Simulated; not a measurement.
Basis-set extrapolation for `C[SiH2]C1=C(F)C1` (PBE0-D4/def2-TZVP geometry, frozen core). Multiplicity 1, RHF reference.

```json
{"": "HF", "def2-TZVPP": "-543.940647", "def2-QZVPP": "-543.960828"}
{"": "MP2 correlation", "def2-TZVPP": "-1.022396", "def2-QZVPP": "-1.096459"}
{"": "CCSD(T) correlation", "def2-TZVPP": "-1.110482", "def2-QZVPP": "not run"}
```

Energies in hartree. Use E(X) = E(∞) + A·exp(−7.88·√X) for Hartree–Fock and E(X) = E(∞) + B·X^(−2.97) for correlation, with X = 3 and 4, and add CCSD(T) minus MP2 of the smaller set to the MP2 limit.

Question: What is the CCSD(T) energy at the basis-set limit?

Answer: HF limit: -543.960828 + (-0.020181) × 0.13774 = -543.96361. MP2 limit: -1.096459 + (-0.074063) × 0.74074 = -1.15132. Higher-order term: -1.110482 − (-1.022396) = -0.08809. Total: -545.20302 hartree, 95.3 kcal/mol below CCSD(T)/def2-TZVPP.

Wall times of runs on this molecule (13 atoms): PBE0-D4/def2-TZVPP single point, 4 s; CCSD(T)/def2-TZVPP single point, 17 min. They ran on 4 threads of Arm Neoverse V2. The hosts were shared, and the program was a development build.
